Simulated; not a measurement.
The einsteinium ion Es64+, configuration [Ar] 3d10 4s2 4p5. Method: scalar-relativistic Kohn-Sham, PBE, spin-polarised, spherical densities, finite nucleus; open shells are filled with parallel spins first (spin-orbit coupling, left out, can overturn this in heavy ions); Fermi nuclear charge, rms radius 5.85 fm (estimated from 0.836 A^(1/3) + 0.57 fm); computed with a radial shooting solver on a logarithmic mesh with Libxc functionals.

Local quantities along the radius. ELF = 1/(1 + alpha^2) is the electron localisation function; alpha = (tau - tau_W)/tau_unif compares the Pauli kinetic energy density with that of the uniform gas (summed over spins); -r V(r) is the screened charge that the Kohn-Sham potential of spin up presents (atomic units). tau is taken from the large components.

r (bohr)	ELF	alpha	-r V(r)
0.001029	1.000	0.02025	98.44
0.001308	0.999	0.02357	98.27
0.00165	0.999	0.02805	98.06
0.002097	0.999	0.03474	97.79
0.002645	0.998	0.04447	97.46
0.003362	0.996	0.06037	97.05
0.00424	0.993	0.08600	96.55
0.00539	0.983	0.1331	95.92
0.006798	0.954	0.2186	95.18
0.008642	0.867	0.3920	94.27
0.0109	0.667	0.7059	93.20
0.01385	0.423	1.169	91.90
0.01747	0.337	1.403	90.41
0.02221	0.447	1.113	88.67
0.02801	0.651	0.7325	86.75
0.03561	0.759	0.5631	84.50
0.04491	0.694	0.6644	82.08
0.05709	0.431	1.149	79.38
0.072	0.332	1.420	76.66
0.09153	0.579	0.8524	73.94
0.1154	0.763	0.5575	71.43
0.1467	0.666	0.7080	69.16
0.1851	0.286	1.579	67.40
0.2352	0.378	1.282	66.21
0.2967	0.789	0.5176	65.48
0.3771	0.773	0.5417	64.83
0.4756	0.322	1.452	64.61
0.6046	0.012	9.000	64.33
0.7625	0.000	123.7	64.10

On this mesh the ELF has minima near r = 0.017, 0.072, 0.21 bohr, which separate the shells, and maxima near 0.036 (0.76), 0.12 (0.76), 0.33 (0.83).

Run time: the run behind this took 0.23 s of wall time on one thread of Arm Neoverse N1. The host was shared, so the time is rough.
